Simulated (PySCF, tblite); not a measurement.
Isomers of C5H6ClFS. Computed values, GFN2-xTB/tblite, gas phase, harmonic and unscaled. The method is semi-empirical: single wavenumbers can be off by several per cent or more. One conformer each.

Electronic energies: PBE0/pcSseg-1 single points on the GFN2-xTB geometries (PySCF, gas phase).

| SMILES | electronic energy, lowest = 0 (kcal/mol) |
| --- | --- |
| F[C@@]1(Cl)CCCC1=S | 0.0 |
| C=C[C@@](F)(Cl)C(C)=S | 21.3 |
| F[C@@H]1CC(=S)[C@@H](Cl)C1 | 0.1 |

Question: How do GFN2-xTB zero-point energies change the relative energies?

Answer: 
| SMILES | ZPE (kcal/mol) | of it from modes above 1550 cm⁻¹ | electronic (kcal/mol) | with ZPE, lowest = 0 (kcal/mol) | lowest mode (cm⁻¹) | rings |
| --- | --- | --- | --- | --- | --- | --- |
| F[C@@]1(Cl)CCCC1=S | 62.2 | 25.7 | 0.0 | 0.0 | 60 | 1 |
| F[C@@H]1CC(=S)[C@@H](Cl)C1 | 62.2 | 25.6 | 0.1 | 0.1 | 59 | 1 |
| C=C[C@@](F)(Cl)C(C)=S | 59.4 | 28.7 | 21.3 | 18.5 | 40 | 0 |

The zero-point energies span 2.8 kcal/mol, from `C=C[C@@](F)(Cl)C(C)=S` to `F[C@@]1(Cl)CCCC1=S`. The order is unchanged.

Question: And how do the electronic energies of GFN2-xTB itself compare?

Answer: `F[C@@]1(Cl)CCCC1=S` 1.5; `F[C@@H]1CC(=S)[C@@H](Cl)C1` 0.0; `C=C[C@@](F)(Cl)C(C)=S` 30.4 kcal/mol, lowest = 0. Against the energies above, taken from the same isomer `F[C@@]1(Cl)CCCC1=S`, the largest difference is 7.6 kcal/mol.

Question: What do entropy and thermal enthalpy add at 298.15 K and 1 bar (rigid rotor, harmonic oscillator, one conformer each)?

Answer: 
| SMILES | point group | symmetry number | S (cal/(mol K)) | H − H(0) (kcal/mol) | ZPE + H − H(0) − TS (kcal/mol) |
| --- | --- | --- | --- | --- | --- |
| F[C@@]1(Cl)CCCC1=S | C1 | 1 | 89.4 | 5.57 | 41.1 |
| F[C@@H]1CC(=S)[C@@H](Cl)C1 | C1 | 1 | 90.3 | 5.54 | 40.8 |
| C=C[C@@](F)(Cl)C(C)=S | C1 | 1 | 98.3 | 6.64 | 36.8 |

Wall-clock times with 14 atoms in the input: PBE0/pcSseg-1 NMR shielding in PySCF (3 runs), 45 to 80 s each. They ran on one thread of Intel Xeon at 2.7 GHz. The times give a sense of scale. The hosts were shared with other jobs, which can slow a run.
